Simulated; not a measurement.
Species: the plutonium ion Pu3+. Configuration: [Rn] 5f5. Calculated with a radial shooting solver on a logarithmic mesh with Libxc functionals: scalar-relativistic Kohn-Sham, PBE, spin-polarised, spherical densities, finite nucleus; open shells are filled with parallel spins first (spin-orbit coupling, left out, can overturn this in heavy ions); Fermi nuclear charge, rms radius 5.8948 fm.

Radial electron density D(r) = 4 pi r^2 rho(r):

```
   r/bohr * D(r) (the largest magnitude, 185, reaches the edge; | marks zero)
 0.001486 |           *
  0.00173 |             *
 0.001998 |                *
 0.002308 |                  *
 0.002665 |                     *
 0.003103 |                         *
 0.003583 |                            *
 0.004138 |                               *
 0.004817 |                                  *
 0.005564 |                                    *
 0.006425 |                                      *
  0.00748 |                                       *
 0.008639 |                                        *
 0.009977 |                                       *
  0.01161 |                                     *
  0.01341 |                                    *
  0.01549 |                                   *
  0.01803 |                                   *
  0.02083 |                                     *
  0.02405 |                                        *
    0.028 |                                             *
  0.03234 |                                                  *
  0.03735 |                                                      *
  0.04348 |                                                      *
  0.05021 |                                                   *
  0.05799 |                                               *
  0.06697 |                                           *
  0.07796 |                                           *
  0.09004 |                                               *
    0.104 |                                                   *
   0.1211 |                                                    *
   0.1398 |                                               *
   0.1615 |                                       *
    0.188 |                                 *
   0.2171 |                                 *
   0.2507 |                                    *
   0.2919 |                                      *
   0.3371 |                                 *
   0.3893 |                         *
   0.4532 |                 *
   0.5233 |             *
   0.6044 |            *
   0.7036 |           *
   0.8126 |         *
   0.9385 |       *
    1.093 |     *
    1.262 |   *
    1.457 |  *
    1.683 |  *
    1.959 | *
    2.263 |*
    2.613 *
    3.042 *
    3.513 *
    4.057 *
    4.723 *
    5.455 *
```

D(r) has 4 maxima, at r = 0.00823, 0.0411, 0.115, 0.283 bohr, and minima at 0.0166, 0.0725, 0.202 bohr, inside which lie 1.83, 10.83, 30.13 electrons.

The calculation behind this took 0.34 s of wall time on one thread (processor not recorded).
